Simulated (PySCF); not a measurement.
A homologous series of growing length: silicon-germanium chain methyl/methyl. All species are isolated molecules in the gas phase. One relaxed conformer stands for each flexible species; it need not be the lowest. Strings in code marks are SMILES.

The S1 excitation (TDA) from two functionals at the same geometries (B3LYP-D3(BJ)/def2-SVP), both in PySCF: PBE-D3(BJ)/def2-TZVP and ωB97X-D3(BJ)/def2-TZVP. Excitations are Tamm–Dancoff values on a coarser integration grid. The basis has no diffuse functions, so Rydberg states are missing or too high.

```
species                                                             PBE-D3(BJ)/def2-TZVP (eV)
------------------------------------------------------------------  -------------------------
n = 1 (`C[SiH2][GeH2][CH3]` (C–Si–Ge–C torsion 179°))                                    6.22
n = 2 (`C[SiH2][GeH2][SiH2][GeH2][CH3]`)                                                 5.79
n = 3 (`C[SiH2][GeH2][SiH2][GeH2][SiH2][GeH2][CH3]`)                                     5.14
n = 4 (`[SiH2]([GeH2][SiH2][GeH2][CH3])[GeH2][SiH2][GeH2][SiH2]C`)                       4.69
```

Problem. What does ωB97X-D3(BJ)/def2-TZVP give for each?

Solution. 
- n = 1 (`C[SiH2][GeH2][CH3]` (C–Si–Ge–C torsion 179°)): 7.08
- n = 2 (`C[SiH2][GeH2][SiH2][GeH2][CH3]`): 6.64
- n = 3 (`C[SiH2][GeH2][SiH2][GeH2][SiH2][GeH2][CH3]`): 6.08
- n = 4 (`[SiH2]([GeH2][SiH2][GeH2][CH3])[GeH2][SiH2][GeH2][SiH2]C`): 5.75
Over these rows, drawn at random from the members with no instability flagged (it was tested for open shells, ions and some series alone), PBE minus ωB97X-D3(BJ): mean -0.93 eV, from -1.07 eV to -0.85 eV.
